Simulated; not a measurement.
**Molecular dynamics of Cl2FGeH**

input.yaml

```yaml
crystal:
  periodic: [false, false, false]
  atoms:
    - { symbol: Ge, position_ang: [-0.004909, -0.00911, -0.057345] }
    - { symbol: F, position_ang: [0.015964, 0.027013, 1.674036] }
    - { symbol: Cl, position_ang: [2.038092, 0.023821, -0.708091] }
    - { symbol: Cl, position_ang: [-0.997664, 1.776621, -0.708645] }
    - { symbol: H, position_ang: [-0.733582, -1.271646, -0.514756] }
basis:
  gaussian: { orbitals: def2-SVP }
hamiltonian:
  xc: b3lyp
  dispersion: d4
md:
  timestep: 1.0
  n_steps: 250
  ensemble: nvt_nose_hoover
  temperature: 400.0
  initial_velocities: maxwell_boltzmann
  seed: 590237
```

Launched with:

```bash
$ dft run input.yaml --threads 2 --pin off --max-ram 3072MiB --backend cpu --events-out ev --progress --plain --runs-dir out
```

It starts from a relaxed structure.

Output, in part (step lines, the closing report, with atoms numbered from 0):

```
md step     0: t =     0.00 fs  T =   400.0 K  F+E_penalty+E_count = -84284.89754815 eV  E_kin = 0.155112 eV  conserved = -84284.74243615 eV  (26 SCF iters)
[... lines left out ...]
Total energy: -84284.74351649 eV, -3097.4071939800 hartree
Atom 0 at     0.017471    -0.004882    -0.067524 Å, force    -2.085984     0.291274    -0.754597 eV/Å
Atom 1 at     0.061536     0.031734     1.629830 Å, force    -0.088935    -0.098612     1.129053 eV/Å
Atom 2 at     1.982604     0.003715    -0.657450 Å, force     1.779038    -0.059506    -0.633165 eV/Å
Atom 3 at    -1.008438     1.781070    -0.711560 Å, force     0.140333     0.137972     0.062734 eV/Å
Atom 4 at    -0.874746    -1.114622    -0.626638 Å, force     0.255548    -0.271127     0.195976 eV/Å
Dipole moment:    -0.024873    -0.310126    -0.221547 e Å
```

The steps, from the saved trajectory:

```tsv
time (fs)	T (K)	potential energy less start (eV)	conserved less start (meV/atom)
0	400	0.000	0.00
8	175	0.088	0.07
16	149	0.098	0.05
24	252	0.059	0.03
32	152	0.100	0.07
40	227	0.073	0.05
48	254	0.066	0.02
56	25	0.157	0.11
64	229	0.080	0.04
72	340	0.045	0.04
80	199	0.107	0.09
88	289	0.078	0.06
96	295	0.086	0.04
104	145	0.151	0.13
112	459	0.040	0.02
120	333	0.106	0.08
128	91	0.207	0.13
136	326	0.123	0.05
144	357	0.126	0.06
152	288	0.163	0.13
160	610	0.053	0.02
168	316	0.182	0.12
176	202	0.232	0.16
184	637	0.073	0.04
192	476	0.147	0.11
200	322	0.211	0.14
208	491	0.151	0.08
216	242	0.253	0.17
224	315	0.227	0.17
232	696	0.083	0.05
240	391	0.206	0.16
248	416	0.197	0.13
```

All steps were run. The conserved energy stayed within 0.2 meV per atom of its start (net change 0.086 meV per atom), so the integration is sound. A run of 0.25 ps of so small a system gives no equilibrium averages.

The same pairs are bonded in the first frame and the last. Pairs count as bonded within 1.25 times the sum of covalent radii (0.12 Å more for H–H).

Last frame:

```xyz
5
Properties=species:S:1:pos:R:3
Ge 0.018 -0.005 -0.068
F 0.061 0.032 1.630
Cl 1.983 0.004 -0.657
Cl -1.008 1.781 -0.712
H -0.875 -1.115 -0.627
```

Time of the run: 8.8 min on 2 threads of Arm Neoverse V1, on a shared host, peak memory 0.18 GiB.
